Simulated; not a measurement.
Reactions of C9H20, SMILES `CCCCCC(C)(C)C`.

Program: an electronic-structure code. Geometries: PBE0-D4/def2-TZVP. ΔE: electronic, gas phase. CBS: MP2 limit from def2 TZ/QZ plus the TZ coupled-cluster correction, frozen cores. This one scheme is used for every species. Functionals use def2-TZVPP. Triplets are unrestricted, without spin–orbit coupling. Each species was taken in one conformer, which may not be the lowest.

| reaction | ωB97X-V (kcal/mol) |
| --- | --- |
| `CCCCCC(C)(C)C` + H₂ → `CCC(C)(C)C` + `CCC` | -15.2 |
| `CCCCCC(C)(C)C` → `CCCCC(C)(C)C` + `[CH2]` (triplet) | 105.8 |
| `CCCCCC(C)(C)C` → `CCCCC` + `C=C(C)C` | 24.0 |
| `CCCCCC(C)(C)C` + `C#CC` → `CC#CCCCC` + `CC(C)(C)C` | -6.8 |
| `CCCCCC(C)(C)C` + `N[SiH2][SiH3]` → `CN[SiH2][SiH3]` + `CCCCC(C)(C)C` | 8.5 |
| `CCCCCC(C)(C)C` → `CCCCCC(C)C` + `[CH2]` (triplet) | 107.3 |
| `CCCCCC(C)(C)C` + CH₄ → `CCCCC(C)(C)C` + `CC` | 1.2 |
| `CCCCCC(C)(C)C` → `CC(C)C(C)C(C)(C)C` | 2.4 |
| `CCCCCC(C)(C)C` + H₂ → `CCCC(C)(C)C` + `CC` | -15.2 |
| `CCCCCC(C)(C)C` + H₂ → `CCCCC` + `CC(C)C` | -13.9 |

Q: Give the CCSD(T)/CBS values in the same order. (An estimate is asked.)

A: the program gave: -14.5, 103.4, 22.6, -5.9, 9.2, 105.4, 1.4, 1.7, -14.5, -12.7 kcal/mol.

Largest T1 diagnostic: 0.012, for `CN[SiH2][SiH3]`.

Wall-clock times of runs on species here: CCSD(T)/def2-TZVPP single point (19 runs), 0.1 s to 4.1 min each. They ran on 2 to 6 threads of various AMD EPYC, Arm Neoverse and Intel Xeon processors (where recorded), plus one NVIDIA H100 GPU for 10 of the runs. Some shared hosts and GPUs; development build.
